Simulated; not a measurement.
Results of a calculation; reference values are marked as such.
Rg19+, configuration [Hg] 5f(5/2: 5, 7/2: 5) 6p(1/2: 2, 3/2: 0) (not the ground configuration).

Code: a radial shooting solver on a logarithmic mesh with Libxc functionals. Model: Dirac Kohn-Sham, PBE, spin-unpolarised, spherical densities, finite nucleus; Fermi nuclear charge, rms radius 6.05 fm (estimated from 0.836 A^(1/3) + 0.57 fm).

Energy parts (eV):
| part | energy |
|---|---|
| total | -1253786.23 |
| kinetic | 1772693.44 |
| electron-nucleus | -3418673.20 |
| Hartree | 410521.14 |
| exchange-correlation | -18327.61 |

Orbitals (lengths in bohr, moments of r in powers of bohr; r(max) is where P^2 peaks):
| orbital | occ. | eigenvalue (eV) | r(max) | small-component weight |
|---|---|---|---|---|
| 1s1/2 | 2 | -187125.7 | 0.005412 | 2.01e-01 |
| 2s1/2 | 2 | -38168.90 | 0.03526 | 4.95e-02 |
| 2p1/2 | 2 | -37208.37 | 0.02312 | 5.02e-02 |
| 2p3/2 | 4 | -26909.44 | 0.03495 | 3.81e-02 |
| 3s1/2 | 2 | -10492.37 | 0.1014 | 1.74e-02 |
| 3p1/2 | 2 | -10016.97 | 0.09223 | 1.75e-02 |
| 3p3/2 | 4 | -7532.561 | 0.1152 | 1.39e-02 |
| 3d3/2 | 4 | -6780.338 | 0.08711 | 1.38e-02 |
| 3d5/2 | 6 | -6350.683 | 0.09274 | 1.30e-02 |
| 4s1/2 | 2 | -3263.206 | 0.2245 | 6.77e-03 |
| 4p1/2 | 2 | -3030.110 | 0.2187 | 6.70e-03 |
| 4p3/2 | 4 | -2323.844 | 0.2607 | 5.32e-03 |
| 4d3/2 | 4 | -1959.310 | 0.2466 | 5.09e-03 |
| 4d5/2 | 6 | -1843.893 | 0.2575 | 4.80e-03 |
| 4f5/2 | 6 | -1365.721 | 0.2106 | 4.45e-03 |
| 4f7/2 | 8 | -1331.822 | 0.2152 | 4.33e-03 |
| 5s1/2 | 2 | -1124.554 | 0.4469 | 2.58e-03 |
| 5p1/2 | 2 | -1020.267 | 0.4509 | 2.48e-03 |
| 5p3/2 | 4 | -815.4324 | 0.5285 | 1.94e-03 |
| 5d3/2 | 4 | -661.4096 | 0.5450 | 1.72e-03 |
| 5d5/2 | 6 | -631.1829 | 0.5663 | 1.62e-03 |
| 5f5/2 | 5 | -446.2231 | 0.6004 | 1.26e-03 |
| 5f7/2 | 5 | -439.1873 | 0.6110 | 1.23e-03 |
| 6s1/2 | 2 | -483.9702 | 0.8548 | 9.32e-04 |
| 6p1/2 | 2 | -441.8307 | 0.8857 | 8.68e-04 |
| 6p3/2 | 0 | -381.8892 | 1.024 | 7.05e-04 |

The highest occupied level is 5f7/2 at -439.19 eV. The electron density at the nucleus is 3.2e+07 e/bohr^3.

Cost: the run behind this took 0.24 s of wall time on one thread (processor not recorded).
